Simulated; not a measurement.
Reactions of CH$_{4}$Cl$_{2}$GeS (`[CH3][Ge]([SH])([Cl])[Cl]`).

Computed with an electronic-structure code on PBE0-D4/def2-TZVP structures; ΔE is electronic, products minus reactants. CBS: MP2 limit from def2 TZ/QZ plus the TZ coupled-cluster correction, frozen cores. This one scheme is used for every species, atoms too. Functionals use def2-TZVPP. Open shells (•) are unrestricted, without spin–orbit coupling. Spin–orbit coupling would lower the free atoms: a little for C, Cl, S; clearly for Ge. For Ge outer-core shells are correlated without core-valence functions, so the limit isn't a true one: a few kJ/mol of doubt a bond, and 10 to 20 or more in all where bonds break to atoms. Scalar relativity is left out up to krypton. One conformer a species, not always the lowest.

| reaction | CCSD(T)/CBS(def2) (kcal/mol) |
| --- | --- |
| `[CH3][Ge]([SH])([Cl])[Cl]` + CH₃OH → `C[O][Ge]([SH])([Cl])[Cl]` + CH₄ | ? |
| `[CH3][Ge]([SH])([Cl])[Cl]` → C• + 2 Cl• + Ge• + 4 H• + S• | ? |
| `[CH3][Ge]([SH])([Cl])[Cl]` + HCl → `[CH3][Ge]([Cl])([Cl])[Cl]` + H₂S | -5.6 |
| `[CH3][Ge]([SH])([Cl])[Cl]` + H₂ → `[SH][GeH]([Cl])[Cl]` + CH₄ | -3.6 |
| `[CH3][Ge]([SH])([Cl])[Cl]` + `O[SiH2][SiH](F)Cl` → `[SH][Ge]([Cl])([Cl])[Cl]` + `C[SiH](F)[SiH2]O` | 10.7 |
| `[CH3][Ge]([SH])([Cl])[Cl]` → `CCl` + `[SH][Ge][Cl]` | ? |
| `[CH3][Ge]([SH])([Cl])[Cl]` → `[Cl][Ge][Cl]` + CH₃SH | 37.4 |
| `[CH3][Ge]([SH])([Cl])[Cl]` + `[OH][Al]1[CH2][NH]1` → `C[O][Al]1[CH2][NH]1` + `[SH][GeH]([Cl])[Cl]` | 27.5 |
| `[CH3][Ge]([SH])([Cl])[Cl]` + H₂ → `[CH3][GeH]([SH])[Cl]` + HCl | 13.7 |
| `[CH3][Ge]([SH])([Cl])[Cl]` + HCl → `[SH][Ge]([Cl])([Cl])[Cl]` + CH₄ | -15.0 |

(1) Fill in the missing values. (Estimate.)

Largest T1 diagnostic: 0.014, for `[SH][Ge][Cl]`.

## Answers

(1) The program gave: `[CH3][Ge]([SH])([Cl])[Cl]` + CH₃OH → `C[O][Ge]([SH])([Cl])[Cl]` + CH₄: -9.7 kcal/mol; `[CH3][Ge]([SH])([Cl])[Cl]` → C• + 2 Cl• + Ge• + 4 H• + S•: +706.1 kcal/mol; `[CH3][Ge]([SH])([Cl])[Cl]` → `CCl` + `[SH][Ge][Cl]`: +46.0 kcal/mol.

Wall-clock times of runs on species here (2 to 12 atoms): PBE0-D4/def2-TZVPP single point (19 runs), 0.05 to 15 s each on 2 to 4 threads; PBE0-D4/def2-TZVP vibrational analysis (16 runs), 0.15 s to 11 min each on 2 to 4 threads, plus one NVIDIA H100 GPU for 2 of the runs. They ran on various AMD EPYC, Arm Neoverse and Intel Xeon processors (where recorded). Some hosts and some GPUs were shared, so the times are rough. The program was a development build.
